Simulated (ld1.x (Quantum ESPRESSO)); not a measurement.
Transferability test, PAW potential for francium

- Element: Fr
- Generator: ld1.x (Quantum ESPRESSO) 7.5
- Type: PAW
- Functional: PBE
- Relativity: scalar-relativistic
- Frozen core: [Xe] 4f14 5d10
- Valence charge: 9
- Reference configuration: 6s2 6p6 6d0.5 7s0.5 7p0
- Partial waves: 6s (bound): rcut 2.75, rcutus 3.35 bohr; 7s (bound): rcut 2.75, rcutus 3.35 bohr; 6p (bound): rcut 3.60, rcutus 4.25 bohr; 7p (bound, empty): rcut 3.60, rcutus 4.25 bohr; 6d (bound): rcut 4.45, rcutus 4.70 bohr; 6d channel at 5.15 Ry: rcut 4.45, rcutus 4.70 bohr
- Local potential: all-electron potential smoothed inside 3.35 bohr (lloc = -1)
- Core correction: a·sin(br)/r model core, default radius (ld1.x builds one for every PAW set, though the input has nlcc=.false.)
- Augmentation charge: BESSEL, radius 2.35 bohr

Energies are relative to the spin-unpolarised reference configuration 6s2 6p6 6d0.5 7s0.5 7p0; without spin polarisation the order of configurations can differ from experiment. Not all tests gave a result: test run stopped at test 5 of 7 (negative rho). The frozen-core shift is the all-electron ΔE with the core orbitals held at their reference shape minus the fully relaxed ΔE.

Its overlap operator is not positive definite in a basis up to 400 Ry (lowest eigenvalue s -0.0050, p -1.28), so the file is unfit for use: the generalised eigenproblem breaks down once the basis is large enough, and its test numbers describe a broken file.

| valence configuration | charge | ΔE all-electron (eV) | error AE − PS (meV) | frozen-core shift (meV) |
| --- | --- | --- | --- | --- |
| 6s2 6p6 6d0 7s1 7p0 | 0 | -0.967 | +1.0 | -0.8 |
| 6s2 6p6 6d0 7s0 7p0 | +1 | 3.069 | +0.9 | -0.6 |
| 6s2 6p6 6d0 7s0.5 7p0 | +0.5 | 0.567 | +0.9 | -0.7 |
| 6s2 6p6 6d1 7s0 7p0 | 0 | 0.960 | -0.8 | +0.7 |

Levels in the configuration 6s2 6p6 6d0 7s0 7p0:

```csv
level,all-electron (eV),pseudo (eV)
6s,-33.740,-33.744
6p,-17.414,-17.416
```

A variational frozen-core shift is positive and of second order in the change. This column holds negative values, so the frozen-core run of ld1.x carries numerical noise or an error of first order here, and the column gives no more than the rough size of the effect.

Note: ghost state, extra bound levels that the all-electron valence spectrum of the same l lacks: d at -51.0 eV (s, p not tested). A true bound ghost makes a file unfit for plane-wave use.

The run behind this needed 2.6 s of wall time on one thread (processor not recorded).
